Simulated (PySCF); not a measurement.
Species: C3H8O2Si.
Geometry (GFN2-xTB, Å), atoms numbered from 1 in this order:
```
atom  x, y, z in Å
C1     1.1775    0.0680   -0.3099
C2     0.3505    1.3236   -0.0525
O3    -0.9942    1.1598   -0.4121
Si4   -1.7876   -0.2496   -0.1916
O5    -0.6960   -1.4104    0.1612
C6     0.6327   -1.1108    0.4898
H7     1.1214   -0.1757   -1.3725
H8     2.2163    0.2491   -0.0347
H9     0.4100    1.5940    1.0104
H10    0.7375    2.1609   -0.6439
H11   -2.6930   -0.1019    0.9447
H12   -2.3941   -0.6039   -1.4620
H13    1.2202   -2.0132    0.2875
H14    0.6981   -0.8904    1.5635
```

Computed with TDDFT B3LYP/def2-SVPD, vertical, gas phase, core orbitals frozen in the response in PySCF 2.14.0, density-fitted response routines.

Broadening: Gaussians 0.5 eV wide at half height, area fixed by f = 4.319×10⁻⁹ ∫ε dν̃. The width is an assumption, not a result. The curve ends short of the highest state used, and states not computed would add to its high-energy end.

```json
{"λ (nm)": "170.8", "ε (L mol⁻¹ cm⁻¹)": "448"}
{"λ (nm)": "171.7", "ε (L mol⁻¹ cm⁻¹)": "455"}
{"λ (nm)": "172.7", "ε (L mol⁻¹ cm⁻¹)": "503"}
{"λ (nm)": "173.7", "ε (L mol⁻¹ cm⁻¹)": "591"}
{"λ (nm)": "174.6", "ε (L mol⁻¹ cm⁻¹)": "699"}
{"λ (nm)": "175.6", "ε (L mol⁻¹ cm⁻¹)": "844"}
{"λ (nm)": "176.5", "ε (L mol⁻¹ cm⁻¹)": "986"}
{"λ (nm)": "177.5", "ε (L mol⁻¹ cm⁻¹)": "1146"}
{"λ (nm)": "178.5", "ε (L mol⁻¹ cm⁻¹)": "1293"}
{"λ (nm)": "179.4", "ε (L mol⁻¹ cm⁻¹)": "1404"}
{"λ (nm)": "180.4", "ε (L mol⁻¹ cm⁻¹)": "1493"}
{"λ (nm)": "181.3", "ε (L mol⁻¹ cm⁻¹)": "1536"}
{"λ (nm)": "182.3", "ε (L mol⁻¹ cm⁻¹)": "1538"}
{"λ (nm)": "183.3", "ε (L mol⁻¹ cm⁻¹)": "1495"}
{"λ (nm)": "184.2", "ε (L mol⁻¹ cm⁻¹)": "1421"}
{"λ (nm)": "185.2", "ε (L mol⁻¹ cm⁻¹)": "1307"}
{"λ (nm)": "186.1", "ε (L mol⁻¹ cm⁻¹)": "1183"}
{"λ (nm)": "187.1", "ε (L mol⁻¹ cm⁻¹)": "1033"}
{"λ (nm)": "188.1", "ε (L mol⁻¹ cm⁻¹)": "878"}
{"λ (nm)": "189.0", "ε (L mol⁻¹ cm⁻¹)": "742"}
{"λ (nm)": "190.0", "ε (L mol⁻¹ cm⁻¹)": "602"}
{"λ (nm)": "190.9", "ε (L mol⁻¹ cm⁻¹)": "488"}
{"λ (nm)": "191.9", "ε (L mol⁻¹ cm⁻¹)": "379"}
{"λ (nm)": "192.9", "ε (L mol⁻¹ cm⁻¹)": "287"}
{"λ (nm)": "193.8", "ε (L mol⁻¹ cm⁻¹)": "220"}
{"λ (nm)": "194.8", "ε (L mol⁻¹ cm⁻¹)": "160"}
{"λ (nm)": "195.7", "ε (L mol⁻¹ cm⁻¹)": "118"}
{"λ (nm)": "196.7", "ε (L mol⁻¹ cm⁻¹)": "83"}
{"λ (nm)": "197.7", "ε (L mol⁻¹ cm⁻¹)": "57"}
{"λ (nm)": "198.6", "ε (L mol⁻¹ cm⁻¹)": "40"}
{"λ (nm)": "199.6", "ε (L mol⁻¹ cm⁻¹)": "27"}
{"λ (nm)": "200.5", "ε (L mol⁻¹ cm⁻¹)": "18"}
{"λ (nm)": "201.5", "ε (L mol⁻¹ cm⁻¹)": "12"}
{"λ (nm)": "202.5", "ε (L mol⁻¹ cm⁻¹)": "7"}
{"λ (nm)": "203.4", "ε (L mol⁻¹ cm⁻¹)": "5"}
{"λ (nm)": "204.4", "ε (L mol⁻¹ cm⁻¹)": "3"}
```

Question: Locate the maxima and give the states behind the curve.

Answer: 182 nm (6.82 eV), ε about 1500, made up of S1 (100%) (ε in L mol⁻¹ cm⁻¹; maxima over ε = 5, shares over 10%). At its high-energy end, 7.26 eV, the curve is still rising (ε about 450, from S1, S4, S5 and S6). The states used: S1 6.82 eV (f 0.029); S2 6.98 eV (f 0.0001); S3 7.29 eV (f 0.0001); S4 7.43 eV (f 0.0018); S5 7.58 eV (f 0.0047); S6 7.65 eV (f 0.0066); S7 7.72 eV (f 0.0046); S8 7.86 eV (f 0.028).

Question: On this curve, what absorbance would a 10⁻³ mol/L sample give at 193 nm over a 1 cm path?

Answer: 193 nm is 6.424 eV, where ε is about 280 L mol⁻¹ cm⁻¹, so A = ε c l ≈ 0.28 (Beer–Lambert, with the gas-phase spectrum and the assumed width).

Question: Coming from long wavelengths, where does ε first pass 100 L mol⁻¹ cm⁻¹?

Answer: At about 196 nm (6.32 eV), 0.50 eV below S1.

Question: What would ε be at 6.82 eV, the highest of these maxima, with half the width (0.25 eV)?

Answer: About 3080 L mol⁻¹ cm⁻¹ against 1540, a factor of about 1.99; a lone state at its own centre would give exactly 2.

One conformer stands for the species.

Timing: the TDDFT B3LYP/def2-SVPD run behind this (14 atoms in its input) took 26 s of wall time on one thread (processor not recorded).
